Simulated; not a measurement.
`C=[C]([GaH2])[GaH][F]` + HI → `[GaH2][I]` + `C=[CH][GaH][F]` at 400 K and 1 bar (ligand exchange at a Ga–C bond).

Gas-phase electronic energies from the program, PBE0-D4/def2-TZVP geometries. CBS: MP2 limit from def2 TZ/QZ plus the TZ coupled-cluster correction, frozen cores. Elements past krypton have def2 core potentials. For Ga, I outer-core shells are correlated without core-valence functions, which leaves a few kJ/mol of doubt a bond. Scalar relativity is left out up to krypton. One conformer a species, not always the lowest.

```
                species  CCSD(T)/CBS energy (Eh)  H − E (kJ/mol)  S (J/(mol·K))
`C=[C]([GaH2])[GaH][F]`              -4026.78419           179.8          427.8
                     HI               -298.03592            25.7          215.0
            `[GaH2][I]`              -2222.61527            54.5          300.7
       `C=[CH][GaH][F]`              -2102.25716           160.3          350.7
```

H − E and S are ideal-gas, rigid-rotor, harmonic terms from PBE0-D4/def2-TZVP, for one conformer and one mirror image of each species. 1 Eh = 2625.50 kJ/mol, R = 8.31446 J/(mol·K).

By hand: ΔE, ΔH, ΔS and ΔG.

ΔE = (-2222.61527) + (-2102.25716) − (-4026.78419) − (-298.03592) = -0.05232 Eh = -137.4 kJ/mol. Δ(H − E) = 54.5 + 160.3 − 179.8 − 25.7 = 9.3, so ΔH = -128.1 kJ/mol. ΔS = 300.7 + 350.7 − 427.8 − 215.0 = 8.6 J/(mol·K). ΔG = -128.1 − 400 × (8.6)/1000 = -131.5 kJ/mol.

By hand: the equilibrium constant, and the temperature at which ΔG would vanish if ΔH and ΔS stayed fixed.

log₁₀ K = −ΔG/(RT ln 10) = 17.2. ΔH and −TΔS have one sign here, so there is no such temperature.

The number of gas molecules stays the same, so ΔS is small and ΔH decides. A doubt of 5 kJ/mol in ΔE shifts log₁₀ K by 0.7 here. Other conformers and mirror images would add mixing entropy, several J/(mol·K) or more a flexible species. Modes under 60 cm⁻¹, often nearly free rotors, make the harmonic entropy too high. These are equilibria of isolated gas molecules and say nothing of rates. Largest T1 diagnostic: 0.014 (customary marks: 0.02 for closed shells, 0.045 for open ones).

ΔS is within the doubt of such terms, so its sign, and with it that verdict, could turn.

Wall times of runs on species here (2 to 10 atoms): PBE0-D4/def2-TZVP relaxation (4 runs), 2 to 23 s each on 2 to 4 threads, plus one NVIDIA H100 GPU for one of the runs; PBE0-D4/def2-TZVP vibrational analysis (4 runs), 3.6 to 62 s each on 2 to 4 threads, plus one NVIDIA H100 GPU for one of the runs. The processor was AMD EPYC 7R13 (where recorded). Some hosts and some GPUs were shared, and the program was a development build.
